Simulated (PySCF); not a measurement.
Ranking problems on computed properties.

Each SMILES stands for a single optimised conformer of the isolated species, non-relativistic unless stated. Electronic properties by PySCF.

Dipoles, sizes and rotational constants follow the conformer. The torsions of the flexible species, by atom-mapped SMILES:
- `[CH2:1]=[C:2]([CH3:3])[P:4]([CH3:5])[CH:6]1[CH2:7][CH2:8]1`: C1–C2–P4–C5 -26°, C2–P4–C6–C7 -101°
- `[N:1]#[C:2][Si@H:3]([CH:4]=[O:5])/[CH:6]=[CH:7]\[C:8](=[O:9])[OH:10]`: C2–Si3–C4–O5 -156°, C2–Si3–C6–C7 69°, C6–C7–C8–O9 -2°, H–O10–C8–C7 180°
- `[CH:1]#[C:2][P:3]([CH3:4])[C:5]([CH3:6])([CH3:7])[CH3:8]`: C2–P3–C5–C6 -51°
- `[CH:1]#[C:2][CH2:3][SiH2:4][NH:5][SiH2:6][C:7]([F:8])([F:9])[F:10]`: C2–C3–Si4–N5 178°, C3–Si4–N5–Si6 180°, Si4–N5–Si6–C7 -11°, N5–Si6–C7–F8 -63°
- `[CH:1]#[C:2][P@@:3](=[CH2:4])([CH3:5])[CH:6]([CH3:7])[CH3:8]`: C2–P3–C6–C7 69°
- `[CH3:1][C:2]1=[C:3]([CH3:4])[P:5]1[CH:6]([CH3:7])[CH3:8]`: C3–P5–C6–C7 102°
- `[CH:1]#[C:2][SiH2:3][CH2:4][NH:5][SiH2:6][C:7]([F:8])([F:9])[F:10]`: C2–Si3–C4–N5 55°, Si3–C4–N5–Si6 144°, C4–N5–Si6–C7 -176°, N5–Si6–C7–F8 76°
- `[CH3:1][CH2:2][c:3]1[cH:4][s:5][c:6]([Cl:7])[n:8]1`: C1–C2–C3–C4 -94°
- `[CH3:1][C:2]1=[CH:3][C:4]([C:5]([F:6])([F:7])[F:8])=[CH:9][P@@H+:10]1[CH3:11]`: C3–C4–C5–F6 55°
- `[CH3:1][O:2][C:3]=[O:4]`: C1–O2–C3–O4 0°
- `[CH2:1]=[CH:2][c:3]1[cH:4][cH:5][c:6]([F:7])[c:8](=[O:9])[cH:10][cH:11]1`: C1–C2–C3–C4 160°
- `[CH3:1][S:2][c:3]1[cH:4][c:5]([CH3:6])[cH:7][cH:8][c:9]1[F:10]`: C1–S2–C3–C4 156°

Question: Rank by HOMO–LUMO gap, lowest first (PBE0/pcSseg-1 at GFN2-xTB geometries).
A. `C#CC[SiH2]N[SiH2]C(F)(F)F`
B. `C=C(C)P(C)C1CC1`
C. `C(C)(P(C)C#C)(C)C`
D. `N#C[Si@H](C=O)/C=C\C(=O)O`
E. `C#C[P@@](=C)(C)C(C)C`

Answer: D (4.46 eV), E (5.15 eV), B (6.64 eV), C (6.84 eV), A (7.49 eV).

Question: Give the two extremes of that set in kcal/mol.

Answer: `N#C[Si@H](C=O)/C=C\C(=O)O`: 103 kcal/mol; `C#CC[SiH2]N[SiH2]C(F)(F)F`: 173 kcal/mol.

Question: Rank by smallest rotational constant, lowest first (GFN2-xTB).
A. `CCc1csc(Cl)n1`
B. `CO[C]=O` [radical]
C. `N#C[Si@H](C=O)/C=C\C(=O)O`
D. `C#CP(C)C(C)(C)C`
E. `C=Cc1ccc(F)c(=O)cc1`
F. `CC1=C(C)P1C(C)C`
G. `CC1=CC(C(F)(F)F)=C[P@@H+]1C`
H. `FC(F)(F)[SiH2]NC[SiH2]C#C`

Answer: H (0.384 GHz), G (0.490 GHz), E (0.553 GHz), A (0.732 GHz), C (0.811 GHz), F (0.926 GHz), D (1.164 GHz), B (5.144 GHz).

Question: Rank by HOMO energy, highest first (PBE0/pcSseg-1 at GFN2-xTB geometries).
A. `CSc1cc(C)ccc1F`
B. `[SiH2](N[SiH2]C(F)(F)F)CC#C`
C. `N#C[Si@H](C=O)/C=C\C(=O)O`
D. `CC(C)(P(C#C)C)C`

Answer: A (-6.17 eV), D (-6.61 eV), C (-7.13 eV), B (-7.62 eV).

Question: By how much do the two ends of that ranking differ?

Answer: By 1.45 eV, between `CSc1cc(C)ccc1F` and `C#CC[SiH2]N[SiH2]C(F)(F)F`.

Question: Rank by dipole moment, highest first (PBE0/pcSseg-1 at GFN2-xTB geometries).
A. `CC(C)P1C(=C1C)C`
B. `CC(=C)P(C)C1CC1`
C. `C#CP(C)C(C)(C)C`
D. `C#C[P@@](=C)(C)C(C)C`
E. `C=Cc1ccc(F)c(=O)cc1`
F. `C#C[SiH2]CN[SiH2]C(F)(F)F`

Answer: E (5.56 D), D (3.28 D), F (3.07 D), A (2.02 D), C (1.36 D), B (1.17 D).

Question: By how much do the two ends of that ranking differ?

Answer: By 4.39 D, between `C=Cc1ccc(F)c(=O)cc1` and `C=C(C)P(C)C1CC1`.

Cost: 12 timed runs behind this (inputs of 7 to 21 atoms) needed 25 s to 2 min of wall time each (median 66 s), on one thread of various Arm Neoverse and Intel Xeon processors (where recorded). Some hosts were shared with other jobs, which can slow a run.
